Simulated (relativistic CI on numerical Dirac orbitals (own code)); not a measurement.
Computed by Dirac-Coulomb-Breit CI, KLI orbitals optimised for each configuration, QED by a radiative potential, valence Slater integrals scaled by 0.85, P86 correlation energy added to each configuration (own radial code, finite nucleus).

CI space (outside the closed core [Rn]): 6d 7s2, 6d2 7s, 6d 7s 7p, 6d2 7p, 7s2 7p, 6d3, 6d 7s 7d, 7s2 8p, 7s2 6f, 7s2 8s, 7s2 9s, 7s2 8d, 7s2 9p, 6d 7s 8s, 7s2 5g, 7s2 7d, 7s2 10s, 7s2 7f, 7s2 9d, 7s2 10p, 7s2 10d, 6d2 7d, 6d 7s 8p, 6d2 6f, 7s 7p 7d, 6d 7s 9s, 6d2 8s, 6d 7p 7d, 6d 7p2, 7p3, 7p2 8p, 6f 7p2, 7s 7p2, 7p2 7d, 6d 7d2, 7p 7d2, 7d2 8p, 6f 7d2. Double excitations out of closed p, d and f shells are left out; levels of such configurations are missing from the list, as are those of other unlisted configurations, and high levels can miss mixing partners. These lack a partner that the ground configuration has and come out too high: 7s2 8s, 7s2 9s, 7s2 8d, 7s2 9p, 7s2 5g.

For a near-neutral ion this model can misplace configurations by up to about 10,000 cm⁻¹ (more where the count of f electrons changes) and terms by 10 to 25 % of their spread. Rates follow the energies as ν³ (E1, M1) or ν⁵ (E2), so they and the lifetimes can be off by large factors. The fine structure of a lone outer electron comes out too small, for d and f at times inverted, and misplaced configurations move strength between like terms. 22 of the 30 excited levels that our extract of the measured tables holds in this range could be paired (the sources list more); they are missed by 2362 cm⁻¹ on average and 4954 at most, and levels without a partner can miss by more.

Outline of the computed level scheme of Ac I. Lowest level of each configuration: 6d 7s2 2D_3/2 at 0.0000 eV; 7s2 7p 2P°_1/2 at 0.6180 eV; 6d2 7s 4F_3/2 at 1.1947 eV; 6d 7s 7p 4F°_3/2 at 1.4793 eV; 6d3 4F_3/2 at 3.1207 eV; 7s2 8s 2S_1/2 at 3.3082 eV.

Some strong electric-dipole decays among the lowest 45 levels: 6d 7s 7p 2P°_1/2 → 6d 7s2 2D_3/2 (2.9e+08 s⁻¹); 6d 7s 7p 2D°_3/2 → 6d 7s2 2D_3/2 (2.0e+08 s⁻¹); 6d 7s 7p 2P°_3/2 → 6d 7s2 2D_5/2 (1.4e+08 s⁻¹); 6d 7s 7p 2F°_7/2 → 6d 7s2 2D_5/2 (1.2e+08 s⁻¹); 6d 7s 7p 2F°_5/2 → 6d 7s2 2D_5/2 (1.2e+08 s⁻¹); 6d 7s 7p 2D°_5/2 → 6d 7s2 2D_3/2 (1.1e+08 s⁻¹); 6d 7s 7p 2D°_5/2 → 6d 7s2 2D_5/2 (9.2e+07 s⁻¹); 6d 7s 7p 2F°_7/2 → 6d 7s2 2D_5/2 (8.4e+07 s⁻¹).

Rates of lines that live on the mixing of spin multiplicities can be off by large factors.

LS names give the leading component of a level, which can be under half, so a name can repeat, a term be missing and a line seem to break the LS rules.

Run time: the calculation behind this took 7 s of wall time on one thread of Arm Neoverse V2. The host was shared with other jobs.
